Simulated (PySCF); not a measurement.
The aim was a calculation of C2H5O2 (SMILES C[OH+]C=O), charge +1, singlet, geometry from GFN2-xTB with PySCF with PBE0/6-31G*.

PySCF was given this input:
```python
from pyscf import gto, scf, dft

mol = gto.M(
    atom='''
C    -1.43655406   -0.57085730   -0.77556706
O    -0.33559894   -0.48013315    0.17221576
C     0.82559695    0.40137494   -0.06941166
O     1.38634898    0.83593111    0.84500098
H    -1.01888708   -0.69114435   -1.77452457
H    -2.01571902   -1.45930477   -0.52486677
H    -2.06771214    0.31761023   -0.73548935
H    -0.42388785   -0.47320661    0.45493598
H     0.99195601    0.46039404   -1.14759737
''',
    basis='6-31g*',
    charge=1,
    verbose=4,
)

mf = dft.RKS(mol)
mf.xc = 'pbe0'
mf.kernel()
```

The log (banner, timings and long lists left out):

```
PySCF version 2.14.0

[INPUT] verbose = 4
[INPUT] num. atoms = 9
[INPUT] num. electrons = 32
[INPUT] charge = 1
[INPUT] spin (= nelec alpha-beta = 2S) = 0
[INPUT] symmetry False subgroup None
[INPUT] Mole.unit = angstrom
[INPUT] Symbol           X                Y                Z      unit          X                Y                Z       unit  Magmom
[INPUT]  1 C     -1.436554060000  -0.570857300000  -0.775567060000 AA   -2.714693736532  -1.078763953209  -1.465609334634 Bohr   0.0
[INPUT]  2 O     -0.335598940000  -0.480133150000   0.172215760000 AA   -0.634190084294  -0.907320156825   0.325440620734 Bohr   0.0
[INPUT]  3 C      0.825596950000   0.401374940000  -0.069411660000 AA    1.560152124776   0.758488709864  -0.131169027251 Bohr   0.0
[INPUT]  4 O      1.386348980000   0.835931110000   0.845000980000 AA    2.619819885270   1.579680856904   1.596820427189 Bohr   0.0
[INPUT]  5 H     -1.018887080000  -0.691144350000  -1.774524570000 AA   -1.925417533058  -1.306073534041  -3.353365438612 Bohr   0.0
[INPUT]  6 H     -2.015719020000  -1.459304770000  -0.524866770000 AA   -3.809156891877  -2.757686347571  -0.991854447185 Bohr   0.0
[INPUT]  7 H     -2.067712140000   0.317610230000  -0.735489350000 AA   -3.907409649038   0.600196349060  -1.389873439034 Bohr   0.0
[INPUT]  8 H     -0.423887850000  -0.473206610000   0.454935980000 AA   -0.801031944031  -0.894230893234   0.859704406411 Bohr   0.0
[INPUT]  9 H      0.991956010000   0.460394040000  -1.147597370000 AA    1.874525186516   0.870018644982  -2.168644730571 Bohr   0.0

nuclear repulsion = 137.933881916287
number of shells = 34
number of NR pGTOs = 128
number of NR cGTOs = 66
basis = 6-31g*
ecp = {}

******** <class 'pyscf.dft.rks.RKS'> ********
method = RKS
initial guess = minao
damping factor = 0
level_shift factor = 0
DIIS = <class 'pyscf.scf.diis.CDIIS'>
diis_start_cycle = 1
diis_space = 8
diis_damp = 0
SCF conv_tol = 1e-09
SCF conv_tol_grad = None
SCF max_cycles = 50
direct_scf = True
direct_scf_tol = 1e-13
XC library pyscf.dft.libxc version 7.1.2
    S. Lehtola, C. Steigemann, M. J. T. Oliveira, and M. A. L. Marques,  SoftwareX 7, 1–5 (2018)
XC functionals = pbe0
    C. Adamo and V. Barone,  J. Chem. Phys. 110, 6158 (1999)
    M. Ernzerhof and G. E. Scuseria,  J. Chem. Phys. 110, 5029 (1999)
radial grids:
    Treutler-Ahlrichs [JCP 102, 346 (1995); DOI:10.1063/1.469408] (M4) radial grids

becke partition: Becke, JCP 88, 2547 (1988); DOI:10.1063/1.454033
pruning grids: <function nwchem_prune>
grids dens level: 3
symmetrized grids: False
atomic radii adjust function: <function treutler_atomic_radii_adjust>
small_rho_cutoff = 0
Set gradient conv threshold to 3.16228e-05
Initial guess from minao.
tot grids = 105440
init E= -227.072238902917
  HOMO = -0.428690031573193  LUMO = -0.0894193361009865  gap/eV = 9.23203
cycle= 1 E= -224.835284711232  delta_E= 2.24  |g|= 1.22  |ddm|= 3.32
  HOMO = -0.465939882519871  LUMO = -0.249310323400049  gap/eV = 5.89479
cycle= 2 E= -224.406977069274  delta_E= 0.428  |g|= 1.96  |ddm|= 2.04
  HOMO = -0.607140999098764  LUMO = -0.275125606599552  gap/eV = 9.03460
cycle= 3 E= -225.112090083332  delta_E= -0.705  |g|= 0.318  |ddm|= 1.31
  HOMO = -0.58356296105695  LUMO = -0.267282152009848  gap/eV = 8.60644
cycle= 4 E= -225.128047644708  delta_E= -0.016  |g|= 0.13  |ddm|= 0.278
  HOMO = -0.590551536372324  LUMO = -0.267518647234494  gap/eV = 8.79017
cycle= 5 E= -225.131281524996  delta_E= -0.00323  |g|= 0.00875  |ddm|= 0.0898
  HOMO = -0.590334076777884  LUMO = -0.266497182080847  gap/eV = 8.81205
cycle= 6 E= -225.131297563334  delta_E= -1.6e-05  |g|= 0.00139  |ddm|= 0.00681
  HOMO = -0.590526067252338  LUMO = -0.266531599728879  gap/eV = 8.81634
cycle= 7 E= -225.131297997013  delta_E= -4.34e-07  |g|= 0.000297  |ddm|= 0.00139
  HOMO = -0.590519949665433  LUMO = -0.266511994022631  gap/eV = 8.81671
cycle= 8 E= -225.131298019005  delta_E= -2.2e-08  |g|= 9.13e-05  |ddm|= 0.000347
  HOMO = -0.5905297650904  LUMO = -0.26651930458941  gap/eV = 8.81677
cycle= 9 E= -225.13129802118  delta_E= -2.17e-09  |g|= 1.84e-05  |ddm|= 9.07e-05
  HOMO = -0.590531829100751  LUMO = -0.266521134223705  gap/eV = 8.81678
cycle= 10 E= -225.131298021275  delta_E= -9.46e-11  |g|= 4.54e-06  |ddm|= 2.26e-05
  HOMO = -0.590530110591237  LUMO = -0.266519148246799  gap/eV = 8.81679
Extra cycle  E= -225.131298021277  delta_E= -1.65e-12  |g|= 3.58e-06  |ddm|= 7.09e-06
converged SCF energy = -225.131298021277
```

Question: Why isn't this the intended calculation, and what should change?

Answer: Atom 8 was placed far too close to atom 2. The run ends without an error, but with the wrong result: -225.13130 Eh against -229.07311 Eh for the correct input (3.94 Eh). Signs: nuclear repulsion 137.93 Eh in place of 126.80 Eh. Mend: move it back to a bonding distance.
```diff
-H    -0.42388785   -0.47320661    0.45493598
+H    -0.62989531   -0.45704468    1.11461650
```
